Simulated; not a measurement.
Values are calculated unless marked as measured or tabulated.
Ca2+, configuration [Ar]. Level of theory: non-relativistic Kohn-Sham, RPBE, spin-polarised, spherical densities, point nucleus (a radial shooting solver on a logarithmic mesh with Libxc functionals).

Normalised radial functions P(r) = r R(r), r in bohr:

r              3p
0.007681   0.0046
0.01119    0.0095
0.01629    0.0192
0.02373    0.0378
0.03456    0.0720
0.04994    0.1293
0.07273    0.2200
0.1059     0.3387
0.1543     0.4494
0.2247     0.4654
0.3273     0.2720
0.4728    -0.1570
0.6887    -0.6776
1.003     -0.9559
1.461     -0.7928
2.128     -0.3971
3.074     -0.1166
4.477     -0.0147
6.521     -0.0006

3p: eigenvalue -43.039 eV, 1 radial node at r = 0.421 bohr, <r> = 1.26 bohr, 90 % of the charge inside 1.94 bohr.

Cost: the calculation behind this took 0.1 s (wall time) on one thread (processor not recorded).
